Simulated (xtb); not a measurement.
xtb input (GFN2-xTB):

```bash
xtb mol.xyz --gfn 2 --sp --chrg 0 --uhf 0
```
mol.xyz:
```
2

Sr    -0.00000000    -0.00000000    -0.33687817
O      0.00000000     0.00000000     1.60017132
```

End of the output:

```
         :::::::::::::::::::::::::::::::::::::::::::::::::::::
         ::                     SUMMARY                     ::
         :::::::::::::::::::::::::::::::::::::::::::::::::::::
         :: total energy              -4.478257547436 Eh    ::
         :: gradient norm              0.022980576799 Eh/a0 ::
         :: HOMO-LUMO gap              1.152045710560 eV    ::
         ::.................................................::
         :: SCC energy                -4.488189328585 Eh    ::
         :: -> isotropic ES            0.082759787792 Eh    ::
         :: -> anisotropic ES          0.010637232483 Eh    ::
         :: -> anisotropic XC         -0.003329537926 Eh    ::
         :: -> dispersion             -0.000739087587 Eh    ::
         :: repulsion energy           0.009931781149 Eh    ::
         :: add. restraining           0.000000000000 Eh    ::
         :: total charge               0.000000000421 e     ::
         :::::::::::::::::::::::::::::::::::::::::::::::::::::

           -------------------------------------------------
          |                Property Printout                |
           -------------------------------------------------

    * Orbital Energies and Occupations

         #    Occupation            Energy/Eh            Energy/eV
      -------------------------------------------------------------
         1        2.0000           -0.5946308             -16.1807
         2        2.0000           -0.4045562             -11.0085
         3        2.0000           -0.3906333             -10.6297
         4        2.0000           -0.3906333             -10.6297 (HOMO)
         5                         -0.3482964              -9.4776 (LUMO)
         6                         -0.1843473              -5.0163
         7                         -0.1843473              -5.0163
         8                         -0.0785375              -2.1371
         9                         -0.0064000              -0.1742
        10                         -0.0064000              -0.1742
        11                          0.0583873               1.5888
        12                          0.0583873               1.5888
        13                          0.3202620               8.7148
      -------------------------------------------------------------
                  HL-Gap            0.0423369 Eh            1.1520 eV
             Fermi-level           -0.3691482 Eh          -10.0450 eV

     #   Z          covCN         q      C6AA      α(0)
     1  38 Sr       0.659     0.503  2174.319   190.569
     2   8 O        0.659    -0.503    23.956     6.556

 Mol. C6AA /au·bohr⁶  :       2499.813889
 Mol. C8AA /au·bohr⁸  :     511606.140876
 Mol. α(0) /au        :        197.125693

Wiberg/Mayer (AO) data.
largest (>0.10) Wiberg bond orders for each atom

 ---------------------------------------------------------------------------
     #   Z sym  total        # sym  WBO       # sym  WBO       # sym  WBO
 ---------------------------------------------------------------------------
     1  38 Sr   1.921 --     2 O    1.921
     2   8 O    1.921 --     1 Sr   1.921
 ---------------------------------------------------------------------------

Topologies differ in total number of bonds
Writing topology from bond orders to xtbtopo.mol

molecular dipole:
                 x           y           z       tot (Debye)
 q only:        0.000       0.000      -1.843
   full:        0.000      -0.000      -2.732       6.943
molecular quadrupole (traceless):
                xx          xy          yy          xz          yz          zz
 q only:        2.200       0.000       2.200       0.000       0.000      -4.399
  q+dip:        2.137       0.000       2.137      -0.000       0.000      -4.273
   full:        3.134       0.000       3.134       0.000      -0.000      -6.267

           -------------------------------------------------
          | TOTAL ENERGY               -4.478257547436 Eh   |
          | GRADIENT NORM               0.022980576799 Eh/α |
          | HOMO-LUMO GAP               1.152045710560 eV   |
           -------------------------------------------------

------------------------------------------------------------------------
Note: The following floating-point exceptions are signalling: IEEE_UNDERFLOW_FLAG IEEE_DENORMAL
normal termination of xtb
------------------------------------------------------------------------
 total:
 SCF:
```
